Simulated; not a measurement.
[Ni(MeOH)6]2+ (C6H24NiO6²⁺). Charge 2, multiplicity 3. Geometry PBE-D4/def2-SVP.

```xyz
37

Ni    0.256    0.066    0.187
O    -0.913   -1.590   -0.252
C    -2.343   -1.642   -0.008
H    -0.535   -2.472   -0.065
H    -2.778   -2.512   -0.537
H    -2.775   -0.716   -0.425
H    -2.565   -1.705    1.076
O     1.651    1.605    0.474
C     1.803    2.767   -0.382
H     1.802    1.875    1.401
H     1.017    3.526   -0.184
H     1.735    2.411   -1.426
H     2.799    3.226   -0.224
O    -0.969    0.661    1.754
C    -2.105    1.559    1.790
H    -0.542    0.635    2.632
H    -2.818    1.238    2.576
H    -2.601    1.491    0.806
H    -1.788    2.605    1.979
O     1.614   -0.487   -1.281
C     1.703   -1.686   -2.089
H     2.503   -0.102   -1.161
H     2.211   -1.460   -3.047
H     0.669   -2.012   -2.299
H     2.251   -2.492   -1.558
O    -0.919    1.124   -1.153
C    -1.024    0.778   -2.559
H    -0.933    2.097   -1.071
H    -1.877    1.320   -3.011
H    -1.220   -0.307   -2.610
H    -0.089    1.016   -3.104
O     1.316   -0.861    1.739
C     0.884   -2.046    2.454
H     2.288   -0.888    1.642
H     1.088   -2.971    1.874
H    -0.201   -1.940    2.631
H     1.403   -2.111    3.431
```

The 6-31G sets use Cartesian d functions. B3LYP takes the VWN-RPA correlation. Single mean-field runs in def2-TZVP are fitted with def2-universal-jkfit.

(1) Estimate the α-spin orbital energies around the gap (eV) with HF/def2-TZVP, PBE-D4/def2-TZVP, r2SCAN-D4/def2-TZVP, B3LYP-D4/6-31G, PBE0-D4/def2-SVP.

Answers

(1) 
```tsv
orbital	HF/def2-TZVP	PBE-D4/def2-TZVP	r2SCAN-D4/def2-TZVP	B3LYP-D4/6-31G	PBE0-D4/def2-SVP
HOMO−9	-21.57	-15.19	-15.76	-16.48	-17.57
HOMO−8	-21.44	-15.12	-15.72	-16.42	-17.40
HOMO−7	-21.22	-14.90	-15.47	-16.10	-16.93
HOMO−6	-21.00	-14.48	-15.02	-15.70	-16.57
HOMO−5	-20.50	-14.34	-14.79	-15.51	-16.19
HOMO−4	-20.48	-14.15	-14.70	-15.32	-16.16
HOMO−3	-20.17	-14.06	-14.62	-15.29	-15.92
HOMO−2	-20.15	-14.04	-14.57	-15.28	-15.88
HOMO−1	-20.04	-13.61	-14.25	-14.79	-15.68
HOMO	-19.98	-13.57	-14.17	-14.75	-15.60
LUMO	-4.12	-8.22	-7.74	-7.27	-6.94
LUMO+1	-3.31	-7.21	-6.63	-6.31	-5.90
LUMO+2	-3.11	-7.20	-6.62	-6.05	-5.78
LUMO+3	-2.95	-6.95	-6.36	-5.85	-5.55
LUMO+4	-2.14	-6.31	-5.63	-4.94	-4.75
LUMO+5	-2.06	-6.11	-5.44	-4.69	-4.62
β HOMO	-20.03	-13.31	-14.00	-14.45	-15.62
β LUMO	-4.10	-11.33	-10.55	-8.21	-8.72
```

Cost: 5 timed runs behind this (inputs of 37 atoms) needed 2.5 to 8.5 s of wall time each (median 3.8 s), on one NVIDIA H100 GPU, with 2 threads of AMD EPYC 7R13. Among them: B3LYP-D4/6-31G single point, 3.1 s; PBE0-D4/def2-SVP single point, 3.8 s; PBE-D4/def2-TZVP single point, 4.6 s; r2SCAN-D4/def2-TZVP single point, 8.5 s. Launch command: `dft run in.yaml --threads 2 --pin off --events-out ev --progress --plain --max-ram 31744MiB --backend cuda --devices 0, --max-vram 18GiB`. The times give a sense of scale, and aren't a controlled comparison. The hosts and some GPUs were shared, so the times are rough. The program was a development build.
